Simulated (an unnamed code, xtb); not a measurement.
## Two isomers of CH8GaSbSi

We compare I, `[CH3][GaH][SiH2][SbH2]`, a singlet, with II, `C[Si@H]([GaH2])[SbH2]`, a singlet. Both are isolated molecules in the gas phase, relaxed with BLYP-D3(BJ)/def2-SVP; the shapes shown needn't be the lowest conformers.

I (Å):

```xyz
12

C    -0.1186   -1.2110    0.8191
Ga    0.5815    0.5932    0.3195
Sb    4.0190    0.0845   -0.4581
Si    1.8049    0.8909   -1.7226
H    -1.2261   -1.2035    0.7387
H     0.1426   -1.4553    1.8677
H     0.2739   -2.0003    0.1500
H     0.5468    1.8180    1.3314
H     1.6254   -0.0506   -2.8798
H     2.0864    2.2673   -2.2553
H     3.1933    0.2787    1.0839
H     3.4555   -1.5620   -0.5400
```

II (Å):

```xyz
12

C     0.0636   -1.2201    1.1613
Ga    1.2589    0.3283   -2.0217
Sb    3.5537    0.0241    0.5243
Si    0.8938    0.2881    0.3397
H    -1.0393   -1.1544    1.0615
H     0.3099   -1.2816    2.2402
H     0.3941   -2.1578    0.6718
H     0.5505    1.5528    1.0747
H     1.6586    1.6692   -2.7615
H     1.3151   -1.0672   -2.7766
H     3.6165   -0.2047   -1.2268
H     3.7549    1.7379    0.3046
```

Problem. Which of the two would you expect CCSD(T)/def2-SVP + ΔMP2/def2-TZVPP electronic energies to favour?

Solution. Too close to call at this level: CCSD(T)/def2-SVP + ΔMP2/def2-TZVPP gives E(II) − E(I) = −0.20 kcal/mol.

How the difference moves with the method:

| level | geometry | E(II) − E(I) (kcal/mol) | departure from the last row (kcal/mol) | job, with rough time for the two |
| --- | --- | --- | --- | --- |
| BLYP-D3(BJ)/def2-SVP | BLYP-D3(BJ)/def2-SVP | −0.95 | −0.75 | optimisation, 2.1 min |
| HF/def2-SVP | BLYP-D3(BJ)/def2-SVP | −0.06 | +0.15 | part of the CCSD(T) run |
| MP2/def2-SVP | BLYP-D3(BJ)/def2-SVP | −0.20 | 0.00 | part of the CCSD(T) run |
| CCSD(T)/def2-SVP | BLYP-D3(BJ)/def2-SVP | −0.14 | +0.06 | single point |
| CCSD(T)/def2-SVP + ΔMP2/def2-TZVPP | BLYP-D3(BJ)/def2-SVP | −0.20 |  | single point, 74 s |

As drawn, II has 1 C–Si, 1 Ga–H in place of 1 C–Ga, 1 Si–H.

The largest departure from CCSD(T)/def2-SVP + ΔMP2/def2-TZVPP is that of BLYP-D3(BJ)/def2-SVP, 0.75 kcal/mol. Levels run at GFN2-xTB geometries aren't shown. The last row adds to CCSD(T) the change of the MP2 difference between the two basis sets, here −0.06 kcal/mol.

With harmonic frequencies from BLYP-D3(BJ)/def2-SVP (ideal gas, rigid rotor, one conformer each, 200 K, 1 atm): on the last row, ΔE + ΔZPE = −0.15 kcal/mol. A mode under 50 cm⁻¹ makes harmonic enthalpies and free energies unreliable, so none is given.

The correlated steps freeze 19 core orbitals; the filled d shell of Ga and Sb is correlated, in a basis made for valence electrons. Atoms past krypton carry core potentials in the def2 sets and no spin–orbit term is included. Run with the unnamed code; the last row on 2 threads of Intel(R) Xeon(R) Platinum 8259CL CPU @ 2.50GHz (Skylake/Cascade Lake) on a shared host.

Timing: 14 timed runs behind this (inputs of 12 atoms), on 2 threads of Intel Xeon Platinum 8259CL (Skylake/Cascade Lake). The machines were shared with other jobs. The unnamed code was a development build.
